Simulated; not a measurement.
Total energies of CH4FInO2, SMILES `C[O][In]([OH])[F]`.

Cartesian coordinates in Å:
```
C -1.656 -0.426 0.252
O -0.956 0.578 -0.449
In 0.999 0.667 -0.451
O 2.243 -0.542 0.478
F 1.829 2.097 -1.469
H -1.440 -1.433 -0.126
H -1.450 -0.416 1.329
H -2.725 -0.239 0.114
H 3.157 -0.286 0.323
```

Charge 0, multiplicity 1. Correlated methods include outer-core shells of In, which these sets cover unevenly. In takes the def2 core potential. The geometry is a stationary point of PBE0-D4/def2-TZVP. It is one conformer, not always the lowest. Basis def2-TZVPP, the Gaussian-basis code of the program.

RPA on PBE orbitals: Hartree–Fock energy of these orbitals -478.65467 Eh, correlation -1.79454 Eh (frozen core).

```json
{"functional": "LDA (SPW92)", "energy without D4 (Eh)": "-478.70607", "D4 term (kJ/mol)": "–"}
{"functional": "PBE", "energy without D4 (Eh)": "-480.80782", "D4 term (kJ/mol)": "-14.3"}
{"functional": "revPBE", "energy without D4 (Eh)": "-481.06690", "D4 term (kJ/mol)": "-40.5"}
{"functional": "BLYP", "energy without D4 (Eh)": "-481.02212", "D4 term (kJ/mol)": "-30.8"}
{"functional": "r2SCAN", "energy without D4 (Eh)": "-481.04423", "D4 term (kJ/mol)": "-3.5"}
{"functional": "B97M-V", "energy without D4 (Eh)": "-481.02900", "D4 term (kJ/mol)": "–"}
{"functional": "B3LYP", "energy without D4 (Eh)": "-481.18081", "D4 term (kJ/mol)": "-23.1"}
{"functional": "r2SCANh", "energy without D4 (Eh)": "-481.01085", "D4 term (kJ/mol)": "-3.8"}
{"functional": "BHLYP", "energy without D4 (Eh)": "-480.88998", "D4 term (kJ/mol)": "-19.0"}
{"functional": "CAM-B3LYP", "energy without D4 (Eh)": "-480.99957", "D4 term (kJ/mol)": "-12.5"}
{"functional": "ωB97X-V", "energy without D4 (Eh)": "-480.99301", "D4 term (kJ/mol)": "–"}
{"functional": "ωB97M-V", "energy without D4 (Eh)": "-480.96791", "D4 term (kJ/mol)": "–"}
{"functional": "B2PLYP", "energy without D4 (Eh)": "-480.71532", "D4 term (kJ/mol)": "–"}
{"functional": "PBE-QIDH", "energy without D4 (Eh)": "-480.56346", "D4 term (kJ/mol)": "–"}
```

Task: Give the same for PBE0, r2SCAN0, HSE06 (plane-wave form), LC-ωPBE. (Best estimate.)

Result: Computed: 
| functional | energy without D4 (Eh) | D4 term (kJ/mol) |
| --- | --- | --- |
| PBE0 | -480.80288 | -12.2 |
| r2SCAN0 | -480.96290 | -4.2 |
| HSE06 (plane-wave form) | -480.78862 | -11.4 |
| LC-ωPBE | -480.97807 | – |

B3LYP takes the VWN-RPA correlation (the form of Gaussian; ORCA's B3LYP/G). HSE06 is the plane-wave form, built on full-range PBE exchange. The double hybrids freeze the cores in their second-order part.

LC-ωPBE has ω = 0.4 bohr⁻¹.

Wall-clock times of runs on this molecule (9 atoms): LC-wPBE/def2-TZVPP single point, 2.5 s; PBE0-D4/def2-TZVPP single point, 2.9 s; wB97X-V/def2-TZVPP single point, 8 s; wB97M-V/def2-TZVPP single point, 11 s; PBE0-D4/def2-TZVP relaxation, 34 s; PBE0-D4/def2-TZVP vibrational analysis, 2.3 min. They ran on 4 threads of Arm Neoverse V1. The hosts were shared with other jobs. The program was a development build.
